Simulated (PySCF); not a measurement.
# 4,4-dimethylpent-2-ynenitrile (SMILES CC(C)(C)C#CC#N)

Geometry:
| atom | x (Å) | y (Å) | z (Å) |
| --- | --- | --- | --- |
| C1 | -1.538 | 0.060 | 1.401 |
| C2 | -0.797 | -0.047 | 0.059 |
| C3 | -1.508 | 0.802 | -1.007 |
| C4 | -0.728 | -1.514 | -0.392 |
| C5 | 0.566 | 0.458 | 0.231 |
| C6 | 1.699 | 0.879 | 0.374 |
| C7 | 2.978 | 1.354 | 0.536 |
| N8 | 4.061 | 1.757 | 0.672 |
| H9 | -2.566 | -0.317 | 1.286 |
| H10 | -1.588 | 1.104 | 1.744 |
| H11 | -1.037 | -0.534 | 2.179 |
| H12 | -2.536 | 0.434 | -1.146 |
| H13 | -0.986 | 0.744 | -1.973 |
| H14 | -1.557 | 1.858 | -0.705 |
| H15 | -1.748 | -1.906 | -0.527 |
| H16 | -0.215 | -2.136 | 0.356 |
| H17 | -0.191 | -1.611 | -1.347 |

Method used: PySCF 2.14.0, quadratic response CAM-B3LYP/aug-cc-pVDZ first hyperpolarisability, Taylor convention, gas phase. Geometry: PBE0-D3(BJ)/def2-SVP.

(1) Give the tensor of the second harmonic β(−2ω;ω,ω) at 1064 nm in the axes of these coordinates.

## Answers

(1) In au, Taylor convention; rows are the first index (the induced dipole):
|  | xx | yy | zz | xy | xz | yz |
| --- | --- | --- | --- | --- | --- | --- |
| x | -172.1 | -5.0 | +14.2 | -83.2 | -28.0 | -8.1 |
| y | -82.6 | +4.4 | +17.8 | -6.6 | -8.1 | -13.6 |
| z | -27.8 | -13.4 | +20.6 | -8.1 | +12.6 | +17.2 |

Norm of βᵢ = ⅓ Σⱼ (βᵢⱼⱼ + βⱼᵢⱼ + βⱼⱼᵢ): 177.3 au, hyper-Rayleigh value 87.5 au.

Time and hardware: the PySCF run behind this (17 atoms in its input) took 94 s on one thread of Intel Xeon at 2.7 GHz, with a peak memory of 1.1 GiB. The host was shared, so the time is rough.
